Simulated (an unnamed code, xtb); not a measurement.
CH5AlSSi: which of two isomers lies lower

We compare X, `[CH3][Al]1[SiH2][S]1`, a singlet, with Y, `[CH2]1[AlH][S][SiH2]1`, a singlet. Both are isolated molecules in the gas phase, relaxed with r2SCAN-D4/def2-SVP.

Quicker runs give these differences E(Y) − E(X): GFN2-xTB −0.777 eV; HF/STO-3G −2.192 eV (at GFN2-xTB geometries); r2SCAN-D4/def2-SVP//GFN2-xTB −0.752 eV.

Problem. Estimate E(Y) − E(X) at the level CCSD(T)/def2-SVP + ΔMP2/def2-TZVPP.

Solution. Calculated at CCSD(T)/def2-SVP + ΔMP2/def2-TZVPP: E(Y) − E(X) = −0.721 eV, so structure Y lies lower.

The same difference at several levels:

```csv
level,geometry,E(Y) − E(X) (eV),departure from the last row (eV),"job, with rough time for the two"
GFN2-xTB,GFN2-xTB,−0.777,−0.056,optimisation
HF/STO-3G,GFN2-xTB,−2.192,−1.471,"single point, 2.1 s"
r2SCAN-D4/def2-SVP//GFN2-xTB,GFN2-xTB,−0.752,−0.031,"single point, 9.9 s"
r2SCAN-D4/def2-SVP,r2SCAN-D4/def2-SVP,−0.623,+0.098,"optimisation, 4.3 min"
HF/def2-SVP,r2SCAN-D4/def2-SVP,−0.796,−0.074,part of the CCSD(T) run
MP2/def2-SVP,r2SCAN-D4/def2-SVP,−0.744,−0.023,part of the CCSD(T) run
CCSD(T)/def2-SVP,r2SCAN-D4/def2-SVP,−0.664,+0.058,single point
CCSD(T)/def2-SVP + ΔMP2/def2-TZVPP,r2SCAN-D4/def2-SVP,−0.721,,"single point, 64 s"
```

As drawn, Y has 1 C–Si, 1 Al–H in place of 1 Al–Si, 1 C–H. Structure X has a 3-membered ring, Y a 4-membered ring.

The levels shown agree on the order. The largest departure from CCSD(T)/def2-SVP + ΔMP2/def2-TZVPP is that of HF/STO-3G, 1.471 eV. The last row adds to CCSD(T) the change of the MP2 difference between the two basis sets, here −0.058 eV.

With harmonic frequencies from r2SCAN-D4/def2-SVP (ideal gas, rigid rotor, one conformer each, 298.15 K, 1 atm): on the last row, ΔE + ΔZPE = −0.790 eV. A mode under 50 cm⁻¹ makes harmonic enthalpies and free energies unreliable, so none is given.

The correlated steps freeze 16 core orbitals. Programs: unnamed code, xtb 6.7.1; the last row on 2 threads of Intel(R) Xeon(R) Processor @ 2.50GHz (Skylake/Cascade Lake) on a shared host.
